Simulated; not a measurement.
All-electron atom: Ge II in [Ar] 3d10 4s2 4p(up 0.5, down 0.5) (fractional occupations, a model configuration). Method: scalar-relativistic Kohn-Sham, BLYP, spin-polarised, spherical densities, finite nucleus; Fermi nuclear charge, rms radius 4.0742 fm; computed with a radial shooting solver on a logarithmic mesh with Libxc functionals.

Radial electron density D(r) = 4 pi r^2 rho(r):

r (bohr),D(r) (e/bohr)
0.007073,9.906
0.009284,14.60
0.01219,20.59
0.01612,27.64
0.02116,34.17
0.02778,38.53
0.03646,39.03
0.04786,35.80
0.06332,32.08
0.08312,33.21
0.1091,40.10
0.1432,45.73
0.188,41.22
0.2487,28.74
0.3264,22.77
0.4285,26.68
0.5624,28.22
0.7382,20.49
0.969,10.45
1.282,4.577
1.683,2.553
2.209,1.571
2.899,0.7503
3.806,0.2355
5.035,0.04165
6.609,0.004002
8.675,0.0001656

D(r) has 3 maxima, at r = 0.0329, 0.148, 0.515 bohr, and minima at 0.0697, 0.326 bohr, inside which lie 2.09, 10.97 electrons.

Timing: the calculation behind this took 0.21 s of wall time on one thread (processor not recorded).
